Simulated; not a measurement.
Trend from Tl2+ to U2+: ionisation energy by Delta-SCF between NIST ground configurations, and size. Method: scalar-relativistic Kohn-Sham, LDA (Slater exchange, Perdew-Wang correlation), spin-polarised, spherical densities, point nucleus; open shells are filled with parallel spins first (spin-orbit coupling, left out, can overturn this in heavy ions); computed with a radial shooting solver on a logarithmic mesh with Libxc functionals.

\begin{tabular}{lrrrrrrrr}
species & configuration & configuration of the ion & IE (eV) & NIST (eV) & kind & -e(HOMO) (eV) & outermost & <r> outermost (bohr) \\ \hline
Tl2+ & [Xe] 4f14 5d10 6s1 & [Xe] 4f14 5d10 & 30.795 & 29.852 & exp. & 26.178 (6s) & 6s & 2.26 \\
Pb2+ & [Hg] & [Xe] 4f14 5d10 6s1 & 32.655 & 31.937 & exp. & 27.874 (6s) & 6s & 2.17 \\
Bi2+ & [Hg] 6p1 & [Hg] & 23.890 & 25.571 & exp. & 19.866 (6p) & 6p & 2.60 \\
Po2+ & [Hg] 6p2 & [Hg] 6p1 & 26.340 & 27 & semi-emp. & 22.037 (6p) & 6p & 2.46 \\
At2+ & [Hg] 6p3 & [Hg] 6p2 & 28.651 & 26.58 & semi-emp. & 24.119 (6p) & 6p & 2.34 \\
Rn2+ & [Hg] 6p4 & [Hg] 6p3 & 29.021 & 29 & semi-emp. & 24.520 (6p) & 6p & 2.25 \\
Fr2+ & [Hg] 6p5 & [Hg] 6p4 & 31.494 & 34 & semi-emp. & 26.732 (6p) & 6p & 2.15 \\
Ra2+ & [Rn] & [Hg] 6p5 & 33.851 & 31 & theory & 28.865 (6p) & 6p & 2.06 \\
Ac2+ & [Rn] 7s1 & [Rn] & 17.941 & 17.44 & semi-emp. & 15.250 (7s) & 7s & 3.66 \\
Th2+ & [Rn] 5f1 6d1 & [Rn] 5f1 & 17.986 & 18.32 & semi-emp. & 14.250 (5f) & 6d & 2.85 \\
Pa2+ & [Rn] 5f2 6d1 & [Rn] 5f2 & 18.420 & 18.6 & semi-emp. & 14.628 (6d) & 6d & 2.77 \\
U2+ & [Rn] 5f4 & [Rn] 5f3 & 20.333 & 19.8 & exp. & 14.277 (5f) & 6p & 1.85 \\
\end{tabular}

Reference values: NIST Atomic Spectra Database (exp. = measured, semi-emp. = semi-empirical, theory = theoretical value adopted there). Open shells are spherical and high-spin; term and fine-structure splittings are not resolved. Spin-orbit splitting is averaged out at the scalar-relativistic level.

Run times: 24 timed runs behind this needed 0.48 to 0.6 s of wall time each (median 0.52 s), on one thread (processor not recorded).
